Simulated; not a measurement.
Results of a calculation; reference values are marked as such.
Species: Br. Configuration: [Ar] 3d10 4s2 4p3 5p2 (not the ground configuration).

Level of theory: Dirac Kohn-Sham, PW91, spin-unpolarised, spherical densities, point nucleus; open shells fill j = l - 1/2 first (a radial shooting solver on a logarithmic mesh with Libxc functionals).

Energy parts (hartree):
total: -2606.26653
kinetic: 2672.61822
electron-nucleus: -6278.74799
Hartree: 1092.12800
exchange-correlation: -92.26477

Orbitals (lengths in bohr, moments of r in powers of bohr; <r^-3> diverges for s and p1/2; r(90%) holds 90 % of the orbital's charge):
\begin{tabular}{lrrrrrrr}
orbital & occ. & eigenvalue (hartree) & <1/r> & <r^-3> & <r> & r(90%) & small-component weight \\ \hline
1s1/2 & 2 & -489.8546 & 35.66 & - & 0.04274 & 0.0764 & 1.61e-02 \\
2s1/2 & 2 & -64.17376 & 7.955 & - & 0.1893 & 0.293 & 3.18e-03 \\
2p1/2 & 2 & -57.84897 & 7.924 & - & 0.1627 & 0.266 & 3.18e-03 \\
2p3/2 & 4 & -56.10205 & 7.664 & 1299 & 0.1666 & 0.272 & 3.10e-03 \\
3s1/2 & 2 & -9.24116 & 2.606 & - & 0.5512 & 0.821 & 7.67e-04 \\
3p1/2 & 2 & -7.04148 & 2.489 & - & 0.5567 & 0.851 & 7.15e-04 \\
3p3/2 & 4 & -6.78988 & 2.427 & 188.8 & 0.5672 & 0.866 & 6.95e-04 \\
3d3/2 & 4 & -2.97281 & 2.165 & 23.89 & 0.5867 & 0.967 & 5.75e-04 \\
3d5/2 & 6 & -2.93280 & 2.149 & 23.11 & 0.5908 & 0.973 & 5.69e-04 \\
4s1/2 & 2 & -1.16088 & 0.8340 & - & 1.596 & 2.35 & 1.26e-04 \\
4p1/2 & 2 & -0.68018 & 0.7108 & - & 1.852 & 2.77 & 9.45e-05 \\
4p3/2 & 1 & -0.65672 & 0.6969 & 17.70 & 1.884 & 2.82 & 9.18e-05 \\
5p1/2 & 2 & -0.07910 & 0.2095 & - & 5.997 & 8.75 & 1.06e-05 \\
5p3/2 & 0 & -0.07711 & 0.2067 & 1.507 & 6.073 & 8.86 & 1.04e-05 \\
\end{tabular}

The highest occupied level is 5p1/2 at -2.152 eV. Summed over all electrons, <r^2> = 106.6 bohr^2, which gives a Langevin (diamagnetic) susceptibility term of -84.4 x 10^-6 cm^3/mol. The density falls to 0.001 e/bohr^3 at r = 5.77 bohr.

Time and hardware: the calculation behind this took 0.12 s of wall time on one thread (processor not recorded).
